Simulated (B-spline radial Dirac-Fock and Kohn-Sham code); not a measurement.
## Md⁹²⁺: scattering cross sections and density moments

System: mendelevium as Md⁹²⁺ in the configuration 1s2 2s2 2p5.

The run's input, task.json:

```json
{"items": [{
  "Z": 101,
  "q": 92,
  "cfg": [[1, 0, 2], [2, 0, 2], [2, 1, 5]],
  "A": 258,
  "rrms": 5.8921,
  "do": ["scatter"],
  "s": [0.0, 0.05, 0.1, 0.15, 0.2, 0.25, 0.3, 0.35, 0.4, 0.45, 0.5, 0.6, 0.7, 0.8, 0.9, 1.0, 1.1, 1.2, 1.4, 1.6, 1.8, 2.0, 2.5, 3.0, 3.5, 4.0, 5.0, 6.0],
  "pz": [0, 0.1, 0.15, 0.22, 0.32, 0.46, 0.68, 1.0, 1.5, 2.2, 3.2, 4.6, 6.8, 10.0, 15.0, 21.0, 32.0, 46.0, 68.0, 100.0, 150.0],
  "hv_scatter": [5000, 10000, 17479.3, 50000, 100000, 200000, 500000, 1000000]
}]}
```

Run with: `python xray_run.py task.json out`

Calculated with a B-spline atomic structure program, using relativistic Hartree-Fock (Dirac-Fock) wave functions, averaged over the configuration.

| Property | Result |
| --- | --- |
| Sum of ⟨r⟩ | 0.3463 bohr |
| Sum of ⟨r²⟩ | 0.01880 bohr² |
| Sum of ⟨1/r⟩ | 520.87 per bohr |
| Langevin diamagnetic susceptibility | -0.0149 × 10⁻⁶ cm³/mol |
| Lamb shielding (α²/3)Σ⟨1/r⟩ | 9246 ppm |

Coherent scattering is the Thomson cross section weighted by f₀², without anomalous dispersion; incoherent scattering is Klein-Nishina weighted by S. The Lamb formula is the non-relativistic shielding expression. Electron correlation is left out. A dash stands where the photon energy is too low for the impulse approximation behind that column.

```
hν (keV)  coherent (b)  incoherent (b)  incoherent per electron (b)
       5         53.75               –                            –
      10         53.35               –                            –
 17.4793         52.28               –                            –
      50         42.84               –                            –
     100         26.03               –                            –
     200         10.68               –                            –
     500         2.600           2.117                        0.235
    1000        0.7631           1.734                        0.193
```

Incoherent scattering overtakes coherent scattering between 500 and 1000 keV.
